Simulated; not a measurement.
Consider the cleavage of the B–Zn bond: `C[BH][ZnH]` + `N[SiH](O)F` → `CBO[SiH](N)F` + `[ZnH2]`.

Isolated molecules relaxed with PBE0-D4/def2-TZVP; ΔE leaves out vibrations. CBS: MP2 limit from def2 TZ/QZ plus the TZ coupled-cluster correction, frozen cores. This one scheme is used for every species. DFT in def2-TZVPP. B3LYP here is the variant with VWN-RPA as its local correlation; programs differ in this. Scalar relativity is left out up to krypton. Each species was taken in one conformer, which may not be the lowest.

CCSD(T)/CBS gives -1.72 eV.

**Question.** Another level gave -1.94 eV. Which?
A. HF/def2-TZVPP
B. B3LYP-D4/def2-TZVPP
C. PBE/def2-TZVPP
D. PBE0-D4/def2-TZVPP

**Answer.** A. HF/def2-TZVPP -1.94, B3LYP-D4 -1.80, PBE -1.63, PBE0-D4 -1.71 eV.

Largest T1 diagnostic among the species: 0.016.

From PBE to PBE0 (25 % exact exchange), in def2-TZVPP and without D4, ΔE moves by −0.05 eV. The D4 term adds −0.04 eV with B3LYP and −0.03 eV with PBE0; it sums over pairs of atoms, weighted by their polarisabilities, and B3LYP, whose exchange is more repulsive, gets the larger term. In def2-TZVPP, CCSD(T) changes the Hartree–Fock value by +0.17 eV (the triples alone add +0.01 eV) and MP2 changes it by +0.16 eV.

CCSD(T)/CBS has its own doubt, a few kJ/mol, so smaller differences from it don't rank the levels.

Wall times of runs on species here (3 to 13 atoms): PBE0-D4/def2-TZVPP single point (4 runs), 0.75 to 3.1 s each on 2 threads, plus one NVIDIA H100 GPU for one of the runs; PBE0-D4/def2-TZVP vibrational analysis (3 runs), 9 s to 1.7 min each on 2 threads. They ran on AMD EPYC 7R13 or Arm Neoverse V1 (where recorded). Some hosts and some GPUs were shared, so the times are rough. The program was a development build.
